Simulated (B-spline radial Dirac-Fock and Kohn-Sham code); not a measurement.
# Magnetic form factor of the 5f shell of Cm⁺

System: the Cm⁺ ion in the configuration [Rn] 5f7 7s2.

Method: Dirac-Fock densities. Computed with a radial atomic solver. ⟨j_K⟩ is the integral of the 5f radial density with the spherical Bessel function j_K(4πsr), s = sin θ/λ.

Hund's rules give S = 7/2, L = 0, J = 7/2 for 5f7, so g = 2.000, and the dipole approximation is F = ⟨j0⟩ + C₂⟨j2⟩ with C₂ = (2 − g)/g = 0.000.

| s (Å⁻¹) | ⟨j0⟩ | ⟨j2⟩ | ⟨j4⟩ | ⟨j6⟩ | F (dipole) |
| --- | --- | --- | --- | --- | --- |
| 0 | 1.0000 | 0.0000 | 0.0000 | 0.0000 | 1.0000 |
| 0.05 | 0.9687 | 0.0124 | 0.0001 | 0.0000 | 0.9687 |
| 0.1 | 0.8818 | 0.0457 | 0.0011 | 0.0000 | 0.8818 |
| 0.15 | 0.7566 | 0.0905 | 0.0048 | 0.0002 | 0.7566 |
| 0.2 | 0.6141 | 0.1359 | 0.0124 | 0.0009 | 0.6141 |
| 0.25 | 0.4725 | 0.1738 | 0.0240 | 0.0026 | 0.4725 |
| 0.3 | 0.3442 | 0.1996 | 0.0384 | 0.0056 | 0.3442 |
| 0.35 | 0.2359 | 0.2122 | 0.0541 | 0.0101 | 0.2359 |
| 0.4 | 0.1497 | 0.2129 | 0.0693 | 0.0158 | 0.1497 |
| 0.45 | 0.0846 | 0.2040 | 0.0827 | 0.0225 | 0.0846 |
| 0.5 | 0.0383 | 0.1882 | 0.0935 | 0.0297 | 0.0383 |
| 0.6 | -0.0111 | 0.1456 | 0.1058 | 0.0439 | -0.0111 |
| 0.7 | -0.0232 | 0.1006 | 0.1064 | 0.0555 | -0.0232 |
| 0.8 | -0.0170 | 0.0620 | 0.0980 | 0.0631 | -0.0170 |
| 0.9 | -0.0045 | 0.0329 | 0.0842 | 0.0664 | -0.0045 |
| 1 | 0.0078 | 0.0134 | 0.0682 | 0.0657 | 0.0078 |
| 1.1 | 0.0171 | 0.0021 | 0.0522 | 0.0619 | 0.0171 |
| 1.2 | 0.0226 | -0.0032 | 0.0378 | 0.0559 | 0.0226 |
| 1.4 | 0.0244 | -0.0031 | 0.0161 | 0.0411 | 0.0244 |
| 1.6 | 0.0191 | 0.0024 | 0.0041 | 0.0266 | 0.0191 |

Radial moments of the shell: ⟨r²⟩ = 1.730, ⟨r⁴⟩ = 6.134, ⟨r⁶⟩ = 42.06 in powers of bohr.
